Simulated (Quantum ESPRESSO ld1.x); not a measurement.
Problem. The mean radii <r> (bohr) of the occupied orbitals of an atom or ion are listed with their occupations. All-electron calculation, scalar-relativistic Kohn-Sham, LDA (Slater exchange, VWN5 correlation), spin-polarised, spherical densities, point nucleus. Program: ld1.x of Quantum ESPRESSO 7.5.

| orbital | occ. | <r> |
|---|---|---|
| 1s up | 1 | 0.01299 |
| 1s down | 1 | 0.01299 |
| 2s up | 1 | 0.05440 |
| 2s down | 1 | 0.05439 |
| 2p up | 3 | 0.05113 |
| 2p down | 3 | 0.05112 |
| 3s up | 1 | 0.1376 |
| 3s down | 1 | 0.1376 |
| 3p up | 3 | 0.1413 |
| 3p down | 3 | 0.1413 |
| 3d up | 5 | 0.1276 |
| 3d down | 4 | 0.1277 |

Name the element and its charge. Open shells, if any, are filled with parallel spins first.

Solution. Z = 95, americium, charge +68: Am68+ in [Ar] 3d9. The 1s radius gives Z: for a bare nucleus <r> = (2 gamma + 1)/(2Z) with gamma = sqrt(1 - (Z/c)^2), 0.01285 bohr for Z = 95, and screening makes it slightly larger (0.01299 here). The occupations add up to 27, and the charge is Z minus that.

The calculation behind this took 0.72 s of wall time on one thread (processor not recorded).
